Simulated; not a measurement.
The multiplicity was assumed; other spin states weren't computed.

These are the program with PBE-D3(BJ)/def2-SVP values and carry that method's errors. No frequencies were computed at this level.

Input:
```yaml
crystal:
  periodic: [false, false, false]
  atoms:
    - { symbol: Cu, position_ang: [0.000216, -0.000286, -0.001678] }
    - { symbol: N, position_ang: [1.971503, -0.000365, -0.000081] }
    - { symbol: N, position_ang: [2.364299, 2.36343, 0.001572] }
    - { symbol: C, position_ang: [2.748372, 1.111324, 0.001202] }
    - { symbol: C, position_ang: [2.747923, -1.112364, -0.000717] }
    - { symbol: C, position_ang: [4.142269, 0.703868, 0.00178] }
    - { symbol: C, position_ang: [4.141985, -0.705459, 0.001102] }
    - { symbol: C, position_ang: [5.332371, 1.417282, 0.003724] }
    - { symbol: C, position_ang: [5.331646, -1.419594, 0.001941] }
    - { symbol: C, position_ang: [6.527313, 0.698223, 0.004744] }
    - { symbol: C, position_ang: [6.526993, -0.701224, 0.003847] }
    - { symbol: F, position_ang: [5.35889, 2.742731, 0.004571] }
    - { symbol: F, position_ang: [5.357228, -2.745063, 0.001225] }
    - { symbol: F, position_ang: [7.693504, 1.342777, 0.006591] }
    - { symbol: F, position_ang: [7.692882, -1.346329, 0.005043] }
    - { symbol: N, position_ang: [0.000226, 1.97149, 0.002318] }
    - { symbol: N, position_ang: [-2.363588, 2.364582, 0.000642] }
    - { symbol: C, position_ang: [-1.111397, 2.748414, 0.001031] }
    - { symbol: C, position_ang: [1.112274, 2.747777, 0.001343] }
    - { symbol: C, position_ang: [-0.703813, 4.142341, 0.000206] }
    - { symbol: C, position_ang: [0.70551, 4.141911, 0.000095] }
    - { symbol: C, position_ang: [-1.417053, 5.33252, -0.000658] }
    - { symbol: C, position_ang: [1.419799, 5.331464, -0.000859] }
    - { symbol: C, position_ang: [-0.697852, 6.527396, -0.001421] }
    - { symbol: C, position_ang: [0.701586, 6.526919, -0.00157] }
    - { symbol: F, position_ang: [-2.742526, 5.359294, -0.00068] }
    - { symbol: F, position_ang: [2.745271, 5.356867, -0.001179] }
    - { symbol: F, position_ang: [-1.342261, 7.693668, -0.002016] }
    - { symbol: F, position_ang: [1.34685, 7.692716, -0.002435] }
    - { symbol: N, position_ang: [-1.971643, 0.00065, -0.003586] }
    - { symbol: N, position_ang: [-2.364412, -2.363227, -0.00575] }
    - { symbol: C, position_ang: [-2.748383, -1.111076, -0.004882] }
    - { symbol: C, position_ang: [-2.74809, 1.112591, -0.000944] }
    - { symbol: C, position_ang: [-4.142327, -0.703737, -0.003207] }
    - { symbol: C, position_ang: [-4.142189, 0.705582, -0.000752] }
    - { symbol: C, position_ang: [-5.332189, -1.417538, -0.003844] }
    - { symbol: C, position_ang: [-5.332085, 1.419331, 0.002172] }
    - { symbol: C, position_ang: [-6.527329, -0.698841, -0.001277] }
    - { symbol: C, position_ang: [-6.527244, 0.700607, 0.001897] }
    - { symbol: F, position_ang: [-5.35817, -2.743007, -0.006726] }
    - { symbol: F, position_ang: [-5.358248, 2.744784, 0.005145] }
    - { symbol: F, position_ang: [-7.693406, -1.343597, -0.001613] }
    - { symbol: F, position_ang: [-7.693259, 1.345466, 0.004616] }
    - { symbol: N, position_ang: [-0.000403, -1.971254, -0.00614] }
    - { symbol: N, position_ang: [2.363432, -2.364343, -0.001947] }
    - { symbol: C, position_ang: [1.111257, -2.748199, -0.003616] }
    - { symbol: C, position_ang: [-1.112427, -2.747656, -0.005363] }
    - { symbol: C, position_ang: [0.703754, -4.14207, -0.002039] }
    - { symbol: C, position_ang: [-0.705578, -4.141744, -0.002874] }
    - { symbol: C, position_ang: [1.417236, -5.332118, 0.00055] }
    - { symbol: C, position_ang: [-1.419633, -5.331438, -0.000973] }
    - { symbol: C, position_ang: [0.698232, -6.527097, 0.002212] }
    - { symbol: C, position_ang: [-0.701202, -6.526769, 0.001532] }
    - { symbol: F, position_ang: [2.742685, -5.358491, 0.001389] }
    - { symbol: F, position_ang: [-2.745102, -5.357216, -0.001369] }
    - { symbol: F, position_ang: [1.342844, -7.693261, 0.004578] }
    - { symbol: F, position_ang: [-1.34634, -7.692641, 0.003431] }
basis:
  gaussian: { orbitals: def2-svp }
hamiltonian:
  xc: pbe
  dispersion: d3bj
relax:
  max_steps: 150
  f_tol: 0.02
scf:
  lower_state_search: light
magnetization:
  spin_polarized: true
  initial_magnetization: 1
```

Output:

```
Functional definition: PBE
9184 factors; their error is unknown
mean field evaluation 1: about -133003.3792 eV, gradient 9.2e1 eV
mean field evaluation 2: about -132912.6757 eV, gradient 1.6e2 eV
mean field evaluation 4: about -133017.7810 eV, gradient 6.6e1 eV
mean field evaluation 8: about -133019.3623 eV, gradient 8.5e1 eV
mean field evaluation 16: about -133042.2902 eV, gradient 4.7e-3 eV
mean field evaluation 32: about -133040.5105 eV, gradient 9.1e0 eV
mean field evaluation 64: about -133039.2707 eV, gradient 6.0e-1 eV
mean field evaluation 96: about -133041.4913 eV, gradient 4.0e0 eV
mean field -133042.29019737 eV, -4889.2139854501 hartree, gradient 3.7e-5 eV, S^2 0.751850; 4 other end points of the search recorded, 0 dependent functions left out
reference -133042.29026670 eV, -4889.2139879981 hartree; 211, 210 occupied and 604, 605 virtual orbitals, 9184 factors
relax step   1: F+E_penalty+E_count = -133045.02675690 eV  Δ(F+E_penalty+E_count) = +0.000e0 eV  max|allowed force component| = 1.220e0 eV/Å  Δτ_max = 0.0000 Å  (344 SCF iters, accepted)
these checks for a lower state are left out or cut short: starts, cluster_reference, orbital_swaps, neighbouring_geometries, increment
9184 factors; their error is unknown
mean field -133042.57533967 eV, -4889.2244642364 hartree, gradient 1.8e-5 eV, S^2 0.751880; 0 other end points of the search recorded, 0 dependent functions left out
reference -133042.57540944 eV, -4889.2244668004 hartree; 211, 210 occupied and 604, 605 virtual orbitals, 9184 factors
relax step   2: F+E_penalty+E_count = -133045.30707853 eV  Δ(F+E_penalty+E_count) = -2.803e-1 eV  max|allowed force component| = 4.641e-1 eV/Å  Δτ_max = 0.0475 Å  (45 SCF iters, accepted)
these checks for a lower state are left out or cut short: starts, cluster_reference, orbital_swaps, neighbouring_geometries, increment
9184 factors; their error is unknown
mean field -133042.61140882 eV, -4889.2257897533 hartree, gradient 1.6e-5 eV, S^2 0.751907; 0 other end points of the search recorded, 0 dependent functions left out
reference -133042.61147879 eV, -4889.2257923244 hartree; 211, 210 occupied and 604, 605 virtual orbitals, 9184 factors
relax step   3: F+E_penalty+E_count = -133045.34074334 eV  Δ(F+E_penalty+E_count) = -3.366e-2 eV  max|allowed force component| = 6.226e-2 eV/Å  Δτ_max = 0.0214 Å  (46 SCF iters, accepted)
these checks for a lower state are left out or cut short: starts, cluster_reference, orbital_swaps, neighbouring_geometries, increment
9184 factors; their error is unknown
mean field -133042.61167453 eV, -4889.2257995180 hartree, gradient 1.8e-5 eV, S^2 0.751911; 0 other end points of the search recorded, 0 dependent functions left out
reference -133042.61174448 eV, -4889.2258020885 hartree; 211, 210 occupied and 604, 605 virtual orbitals, 9184 factors
relax step   4: F+E_penalty+E_count = -133045.34138286 eV  Δ(F+E_penalty+E_count) = -6.395e-4 eV  max|allowed force component| = 3.309e-2 eV/Å  Δτ_max = 0.0040 Å  (46 SCF iters, accepted)
these checks for a lower state are left out or cut short: starts, cluster_reference, orbital_swaps, neighbouring_geometries, increment
9184 factors; their error is unknown
mean field evaluation 128: about -133042.6118 eV, gradient 1.6e-5 eV
mean field -133042.61182675 eV, -4889.2258051117 hartree, gradient 1.6e-5 eV, S^2 0.751911; 0 other end points of the search recorded, 0 dependent functions left out
reference -133042.61189670 eV, -4889.2258076823 hartree; 211, 210 occupied and 604, 605 virtual orbitals, 9184 factors
relax step   5: F+E_penalty+E_count = -133045.34153719 eV  Δ(F+E_penalty+E_count) = -1.543e-4 eV  max|allowed force component| = 5.904e-3 eV/Å  Δτ_max = 0.0016 Å  (39 SCF iters, accepted)
9184 factors; their error is unknown
mean field evaluation 160: about -133040.8827 eV, gradient 9.2e0 eV
mean field evaluation 192: about -133039.7175 eV, gradient 5.9e-1 eV
mean field evaluation 224: about -133040.5611 eV, gradient 4.1e-1 eV
mean field -133042.61182675 eV, -4889.2258051117 hartree, gradient 1.6e-5 eV, S^2 0.751911; 5 other end points of the search recorded, 0 dependent functions left out
reference -133042.61189670 eV, -4889.2258076823 hartree; 211, 210 occupied and 604, 605 virtual orbitals, 9184 factors
Total energy: -133045.34160715 eV, -4889.3261226911 hartree
Atom 0 at     0.000001     0.000005    -0.000870 Å, force     0.000011    -0.000013     0.000091 eV/Å
Atom 1 at     1.979324    -0.000440    -0.000014 Å, force    -0.005400    -0.000002     0.000134 eV/Å
Atom 2 at     2.395809     2.394768     0.000618 Å, force    -0.001553    -0.001584    -0.000013 eV/Å
Atom 3 at     2.777023     1.124410     0.000722 Å, force     0.005882    -0.003903    -0.000154 eV/Å
Atom 4 at     2.776544    -1.125633     0.000338 Å, force     0.005829     0.003913    -0.000087 eV/Å
Atom 5 at     4.179884     0.709740     0.001640 Å, force    -0.001256    -0.000516     0.000054 eV/Å
Atom 6 at     4.179581    -0.711562     0.001357 Å, force    -0.001234     0.000558     0.000093 eV/Å
Atom 7 at     5.380885     1.430511     0.002822 Å, force     0.000169    -0.000025    -0.000054 eV/Å
Atom 8 at     5.380275    -1.432846     0.002178 Å, force     0.000131    -0.000006    -0.000024 eV/Å
Atom 9 at     6.588261     0.705432     0.003700 Å, force     0.001012     0.000200     0.000009 eV/Å
Atom 10 at     6.587958    -0.708282     0.003370 Å, force     0.001042    -0.000211    -0.000025 eV/Å
Atom 11 at     5.426281     2.759941     0.003194 Å, force    -0.000571    -0.001382    -0.000037 eV/Å
Atom 12 at     5.425100    -2.762296     0.001915 Å, force    -0.000547     0.001431     0.000058 eV/Å
Atom 13 at     7.755162     1.349729     0.004886 Å, force     0.000440    -0.000135    -0.000066 eV/Å
Atom 14 at     7.754584    -1.353076     0.004228 Å, force     0.000469     0.000117    -0.000024 eV/Å
Atom 15 at     0.000416     1.979322    -0.000186 Å, force     0.000031    -0.005107     0.000115 eV/Å
Atom 16 at    -2.394789     2.395839    -0.000440 Å, force     0.001607    -0.001635    -0.000006 eV/Å
Atom 17 at    -1.124425     2.777042    -0.000333 Å, force     0.003875     0.005700    -0.000196 eV/Å
Atom 18 at     1.125616     2.776533     0.000095 Å, force    -0.003936     0.005793    -0.000133 eV/Å
Atom 19 at    -0.709741     4.179899    -0.000351 Å, force     0.000593    -0.001309     0.000005 eV/Å
Atom 20 at     0.711559     4.179574    -0.000131 Å, force    -0.000452    -0.001202     0.000055 eV/Å
Atom 21 at    -1.430490     5.380914    -0.000675 Å, force    -0.000013     0.000162    -0.000018 eV/Å
Atom 22 at     1.432865     5.380255    -0.000241 Å, force    -0.000001     0.000117     0.000005 eV/Å
Atom 23 at    -0.705389     6.588277    -0.000819 Å, force    -0.000248     0.000998     0.000040 eV/Å
Atom 24 at     0.708324     6.587952    -0.000620 Å, force     0.000208     0.001009     0.000047 eV/Å
Atom 25 at    -2.759919     5.426335    -0.000900 Å, force     0.001399    -0.000569     0.000014 eV/Å
Atom 26 at     2.762316     5.425052    -0.000075 Å, force    -0.001415    -0.000526     0.000020 eV/Å
Atom 27 at    -1.349669     7.755188    -0.001170 Å, force     0.000140     0.000458     0.000008 eV/Å
Atom 28 at     1.353139     7.754567    -0.000806 Å, force    -0.000114     0.000475     0.000043 eV/Å
Atom 29 at    -1.979320     0.000452    -0.001442 Å, force     0.005364    -0.000032     0.000128 eV/Å
Atom 30 at    -2.395804    -2.394761    -0.002361 Å, force     0.001538     0.001596     0.000149 eV/Å
Atom 31 at    -2.777015    -1.124402    -0.002014 Å, force    -0.005904     0.003930     0.000013 eV/Å
Atom 32 at    -2.776545     1.125642    -0.000842 Å, force    -0.005818    -0.003884    -0.000213 eV/Å
Atom 33 at    -4.179876    -0.709734    -0.001828 Å, force     0.001204     0.000444     0.000144 eV/Å
Atom 34 at    -4.179582     0.711567    -0.000913 Å, force     0.001282    -0.000594     0.000007 eV/Å
Atom 35 at    -5.380870    -1.430519    -0.002084 Å, force    -0.000130     0.000019     0.000041 eV/Å
Atom 36 at    -5.380285     1.432836    -0.000110 Å, force    -0.000145     0.000026    -0.000084 eV/Å
Atom 37 at    -6.588253    -0.705454    -0.001294 Å, force    -0.001005    -0.000199    -0.000033 eV/Å
Atom 38 at    -6.587962     0.708259    -0.000265 Å, force    -0.001011     0.000249    -0.000019 eV/Å
Atom 39 at    -5.426246    -2.759950    -0.003002 Å, force     0.000538     0.001410     0.000075 eV/Å
Atom 40 at    -5.425128     2.762285     0.000880 Å, force     0.000564    -0.001426    -0.000067 eV/Å
Atom 41 at    -7.755148    -1.349762    -0.001467 Å, force    -0.000469     0.000119     0.000012 eV/Å
Atom 42 at    -7.754593     1.353045     0.000577 Å, force    -0.000464    -0.000132    -0.000126 eV/Å
Atom 43 at    -0.000416    -1.979316    -0.001438 Å, force    -0.000000     0.005163     0.000210 eV/Å
Atom 44 at     2.394789    -2.395830    -0.000013 Å, force    -0.001597     0.001639     0.000101 eV/Å
Atom 45 at     1.124427    -2.777033    -0.000738 Å, force    -0.003893    -0.005711    -0.000133 eV/Å
Atom 46 at    -1.125613    -2.776528    -0.001929 Å, force     0.003931    -0.005789    -0.000089 eV/Å
Atom 47 at     0.709746    -4.179890    -0.000749 Å, force    -0.000589     0.001296     0.000102 eV/Å
Atom 48 at    -0.711555    -4.179570    -0.001561 Å, force     0.000507     0.001223     0.000175 eV/Å
Atom 49 at     1.430503    -5.380899     0.000246 Å, force    -0.000010    -0.000161    -0.000015 eV/Å
Atom 50 at    -1.432853    -5.380255    -0.001404 Å, force     0.000012    -0.000153    -0.000022 eV/Å
Atom 51 at     0.705409    -6.588265     0.000485 Å, force     0.000208    -0.001032    -0.000039 eV/Å
Atom 52 at    -0.708304    -6.587948    -0.000339 Å, force    -0.000197    -0.001027    -0.000078 eV/Å
Atom 53 at     2.759933    -5.426310     0.001097 Å, force    -0.001398     0.000565    -0.000024 eV/Å
Atom 54 at    -2.762303    -5.425065    -0.002114 Å, force     0.001393     0.000549     0.000025 eV/Å
Atom 55 at     1.349693    -7.755174     0.001544 Å, force    -0.000131    -0.000451    -0.000112 eV/Å
Atom 56 at    -1.353112    -7.754567    -0.000051 Å, force     0.000126    -0.000445    -0.000082 eV/Å
Dipole moment:     0.000001    -0.000002    -0.000122 e Å
```

Cost: roughly 120 core-minutes.
